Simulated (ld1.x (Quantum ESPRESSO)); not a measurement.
## neptunium (Np), PAW: configuration errors across variants

Np, PAW, made with ld1.x (Quantum ESPRESSO) 7.5 (PBEsol, scalar-relativistic). Core [Xe] 4f14 5d10, reference 5f4 6s2 6p6 6d1 7s2 7p0. Waves: 6s (bound): rcut 2.50, rcutus 2.70 bohr; 7s (bound): rcut 2.50, rcutus 2.70 bohr; 6p (bound): rcut 2.30, rcutus 2.45 bohr; 7p (bound, empty): rcut 2.30, rcutus 2.45 bohr; 6d (bound): rcut 2.50, rcutus 2.65 bohr; 6d channel at 0.95 Ry: rcut 2.50, rcutus 2.65 bohr; 5f (bound): rcut 1.65, rcutus 2.10 bohr; 5f channel at 0.1 Ry: rcut 1.65, rcutus 2.10 bohr. Local part: all-electron potential smoothed inside 2.00 bohr (lloc = -2). Core correction: a·sin(br)/r model core, default radius (ld1.x builds one for every PAW set, though the input has nlcc=.false.). Augmentation charge: BESSEL, radius 1.40 bohr.

All-electron excitation energies from the reference (eV): (1) 5f4 6s2 6p6 6d1 7s1 7p0 6.855; (2) 5f4 6s2 6p6 6d1 7s0 7p0 19.092; (3) 5f4 6s2 6p6 6d0 7s0 7p0 37.408; (4) 5f5 6s2 6p6 6d0 7s2 7p0 -0.975; (5) 5f4 6s2 6p6 6d0 7s2 7p0 5.414.

The default core radius of the base comes out at 1.08 bohr.

1 further variants failed, have other tests or too few solved ones, and are left out.

Errors AE − PS in meV (a dash: test not solved or not reliable):

```csv
change,(1),(2),(3),(4),(5),bound ghosts
base,-3.8,-8.8,-12,+26,-1.2,none
"waves 6d (bound): rcut 2.50, rcutus 2.72 bohr; 6d channel at 0.95 Ry: rcut 2.50, rcutus 2.72 bohr",-3.8,-8.7,-13,+26,-1.1,none
core correction a·sin(br)/r model core inside 1.50 bohr,-3.6,-7.6,-10,+62,-1.1,none
"augmentation PSQ, inside the norm-conserving radii",0.0,-2.1,-9.4,-57,-0.4,none
"waves 6s (bound): rcut 1.60, rcutus 1.70 bohr; 7s (bound): rcut 1.60, rcutus 1.70 bohr",-3.8,-9.8,-16,-60,-1.4,none
```

Problem. Give the same row for: local potential all-electron potential smoothed inside 1.70 bohr (lloc = -2).

Solution. -3.6, -8.2, -11, –, –; bound ghosts: none.

Time and hardware: 6 timed runs behind this took 5.7 to 7.2 s of wall time each (median 6.4 s), on one thread (processor not recorded).
